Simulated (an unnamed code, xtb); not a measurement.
One start relaxed at several levels (xtb for GFN2-xTB, else the unnamed code in def2-TZVP; correlated levels with the program's default frozen cores; the unnamed code runs restricted): C3H4O, drawn as [C]=COC.

```xyz
8

C      0.1999    -1.0640     0.8195
O      0.4726    -0.4126    -0.3811
C     -0.1259     0.8360    -0.6991
C      0.7756    -2.2263     1.0824
H     -0.4794    -0.6298     1.5426
H      0.2302     1.1685    -1.6957
H     -1.2312     0.7311    -0.7271
H      0.1583     1.5971     0.0583
```
Charge 0, spin multiplicity 1.

MP2 started from a stationary point reached with PBE0-D3(BJ)/def2-TZVP. The start has about Cs symmetry, which a relaxation tends to keep; saddle points are then followed down their imaginary modes, and whether a run stops on one can hang on numerical noise. Bonds are judged by distance (1.2 times the sum of covalent radii, 1.32 for bridging hydrogen, 1.5 where pieces are held stiffly; atoms across a flat four-ring of two O, N, S or halogen bridges, and doubly bridged s-block atoms, are not joined).

| level | first stationary point | lowering from it (kcal/mol) | final structure | point group | C–C bonds (Å) | C–O bonds (Å) | C–H bonds (Å) | lowest mode (cm⁻¹) | rough cost (core-s, shared machine) |
|---|---|---|---|---|---|---|---|---|---|
| GFN2-xTB | first-order saddle, 78i cm⁻¹ | 60.9 | C#COC | Cs | 1.197 | 1.302 to 1.416 | 1.046 to 1.094 | 128 | - |
| PBE0-D3(BJ) | minimum | 0.0 | C#COC | Cs | 1.200 | 1.291 to 1.432 | 1.062 to 1.092 | 155 | 200 |
| MP2 | minimum | 0.0 | C#COC | Cs | 1.213 | 1.303 to 1.442 | 1.062 to 1.090 | 167 | 300 (from a pre-relaxed start) |

GFN2-xTB: Another start of this set ends 26.5 kcal/mol lower at this level (CC=C=O; Cs).
PBE0-D3(BJ): Another start of this set ends 46.3 kcal/mol lower at this level (CC=C=O; Cs).
MP2: Another start of this set ends 42.7 kcal/mol lower at this level (CC=C=O; Cs).
